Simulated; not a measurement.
The radon ion Rn5+, configuration [Hg] 6p1 (the NIST ground configuration).

Calculated with a radial shooting solver on a logarithmic mesh with Libxc functionals: Dirac Kohn-Sham, BLYP, spin-unpolarised, spherical densities, point nucleus; open shells fill j = l - 1/2 first.

Energy parts (eV):
| part | energy |
|---|---|
| total | -642652.69 |
| kinetic | 762972.60 |
| electron-nucleus | -1634176.10 |
| Hartree | 240082.99 |
| exchange-correlation | -11532.17 |

Orbitals (lengths in bohr, moments of r in powers of bohr; r(max) is where P^2 peaks):
orbital  occ.  eigenvalue (eV)   <1/r>    r(max)  small-component weight
1s1/2       2        -98521.32   109.5  0.009112                1.09e-01
2s1/2       2        -17968.63   27.30   0.05362                2.54e-02
2p1/2       2        -17286.30   27.21   0.03889                2.55e-02
2p3/2       4        -14533.80   21.08   0.04707                2.21e-02
3s1/2       2        -4448.265   9.983    0.1510                8.61e-03
3p1/2       2        -4139.707   9.884    0.1403                8.56e-03
3p3/2       4        -3517.141   8.274    0.1568                7.57e-03
3d3/2       4        -3018.024   8.176    0.1212                7.46e-03
3d5/2       6        -2887.738   7.830    0.1257                7.20e-03
4s1/2       2        -1102.869   4.258    0.3379                3.03e-03
4p1/2       2        -967.0644   4.146    0.3347                2.93e-03
4p3/2       4        -810.5209   3.590    0.3674                2.55e-03
4d3/2       4        -591.2837   3.401    0.3569                2.34e-03
4d5/2       6        -562.1332   3.280    0.3666                2.25e-03
4f5/2       6        -275.9190   2.975    0.3185                1.90e-03
4f7/2       8        -268.8720   2.930    0.3229                1.86e-03
5s1/2       2        -256.6829   1.826    0.7201                8.87e-04
5p1/2       2        -207.4411   1.709    0.7483                7.98e-04
5p3/2       4        -174.5258   1.506    0.8220                6.74e-04
5d3/2       4        -103.8207   1.262    0.9182                4.92e-04
5d5/2       6         -99.2884   1.219    0.9447                4.66e-04
6s1/2       2         -72.8240  0.7631     1.590                2.07e-04
6p1/2       1         -59.2173  0.6805     1.750                1.69e-04
6p3/2       0         -53.5192  0.6149     1.923                1.45e-04

The highest occupied level is 6p1/2 at -59.217 eV. Summed over all electrons, <r^2> = 36.31 bohr^2, which gives a Langevin (diamagnetic) susceptibility term of -28.8 x 10^-6 cm^3/mol.

Time and hardware: the calculation behind this took 0.17 s on one thread (processor not recorded).
